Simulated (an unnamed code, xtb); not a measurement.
PBE against PBE0 for Ge(Et)4, multiplicity 1. Each level is taken at its own relaxed geometries (xtb for GFN2-xTB; the unnamed code for the rest; where no basis is named, def2-SVP; DFT functionals carry a dispersion term only where D3 is named).

The structure compared is the lowest at PBE0 among those that both levels reach and that pass the checks made (modes over 15 cm⁻¹, clear bonding, no singlet with degenerate open orbitals and, where defined, T1 under 0.022 for singlets or 0.03 for open shells and <S²> within 0.1 of the pure value). Its geometry at PBE:

```xyz
29

C      1.2994     2.6352     0.4522
C      0.3331     1.9000    -0.4839
Ge    -0.0027    -0.0012     0.0003
C     -0.8633    -0.0828     1.7932
C     -1.2217    -1.4970     2.2647
C      1.7207    -0.9956     0.0508
C      2.5188    -0.9554    -1.2576
C     -1.2011    -0.8256    -1.3582
C     -2.5877    -0.1795    -1.4611
H      0.9286     2.6536     1.4985
H      2.2999     2.1541     0.4733
H      1.4550     3.6917     0.1459
H     -0.6505     2.4169    -0.5121
H      0.7131     1.9170    -1.5285
H     -1.7707     0.5584     1.7580
H     -0.1760     0.4062     2.5169
H     -1.9311    -1.9961     1.5716
H     -0.3262    -2.1495     2.3341
H     -1.6981    -1.4945     3.2683
H      2.3223    -0.5793     0.8878
H      1.4930    -2.0455     0.3358
H      2.7841     0.0830    -1.5477
H      3.4706    -1.5237    -1.1838
H      1.9478    -1.3906    -2.1044
H     -0.6774    -0.7813    -2.3376
H     -1.2914    -1.9061    -1.1128
H     -3.1427    -0.2377    -0.5012
H     -2.5244     0.8952    -1.7320
H     -3.2210    -0.6701    -2.2309
```
Charge 0, spin multiplicity 1.

```tsv
quantity	GFN2-xTB	PBE	PBE0
C[CH2][Ge]([CH2]C)([CH2]C)[CH2]C (C2) above C[CH2][Ge]([CH2]C)([CH2]C)[CH2]C (S4) [another conformation, C–C–Ge–C torsions 40/41/59/61/62° against 57/63°] (kcal/mol)	0.8	1.1	?
C[CH2][Ge]([CH2]C)([CH2]C)[CH2]C (C1) above C[CH2][Ge]([CH2]C)([CH2]C)[CH2]C (S4) [another conformation, C–C–Ge–C torsions 41/55/58/60/64° against 57/63°] (kcal/mol)	0.5	0.5	?
mean C–C bond (Å)	1.522	1.533	?
mean C–Ge bond (Å)	2.010	1.990	?
mean C–H bond (Å)	1.089	1.111	?
highest mode (cm⁻¹)	3027	3048	?
harmonic zero-point energy (kcal/mol)	161.92	159.09	?
```

Estimate the withheld PBE0 values from the levels shown.


- C[CH2][Ge]([CH2]C)([CH2]C)[CH2]C (C2) above C[CH2][Ge]([CH2]C)([CH2]C)[CH2]C (S4) [another conformation, C–C–Ge–C torsions 40/41/59/61/62° against 57/63°] (kcal/mol), PBE0: 1.2
- C[CH2][Ge]([CH2]C)([CH2]C)[CH2]C (C1) above C[CH2][Ge]([CH2]C)([CH2]C)[CH2]C (S4) [another conformation, C–C–Ge–C torsions 41/55/58/60/64° against 57/63°] (kcal/mol), PBE0: 0.5
- mean C–C bond (Å), PBE0: 1.525
- mean C–Ge bond (Å), PBE0: 1.972
- mean C–H bond (Å), PBE0: 1.103
- highest mode (cm⁻¹), PBE0: 3138
- harmonic zero-point energy (kcal/mol), PBE0: 164.25

PBE − PBE0: C[CH2][Ge]([CH2]C)([CH2]C)[CH2]C (C2) above C[CH2][Ge]([CH2]C)([CH2]C)[CH2]C (S4) [another conformation, C–C–Ge–C torsions 40/41/59/61/62° against 57/63°] (kcal/mol) -0.1; C[CH2][Ge]([CH2]C)([CH2]C)[CH2]C (C1) above C[CH2][Ge]([CH2]C)([CH2]C)[CH2]C (S4) [another conformation, C–C–Ge–C torsions 41/55/58/60/64° against 57/63°] (kcal/mol) -0.1; mean C–C bond (Å) +0.008; mean C–Ge bond (Å) +0.018; mean C–H bond (Å) +0.008; highest mode (cm⁻¹) -90; harmonic zero-point energy (kcal/mol) -5.16.

Energy differences are electronic, without zero-point terms. The ab initio and DFT runs are restricted. Only some starts were tried; other isomers or loose complexes may lie lower. Modes are matched by rank, not by symmetry. 

PBE0 is itself an approximate functional, so these are differences between two approximations. Differences are taken before rounding.
Bonds are judged by distance (1.2 times the sum of covalent radii, 1.32 for bridging hydrogen, 1.5 where pieces are held stiffly; atoms across a flat four-ring of two O, N, S or halogen bridges, and doubly bridged s-block atoms, are not joined).
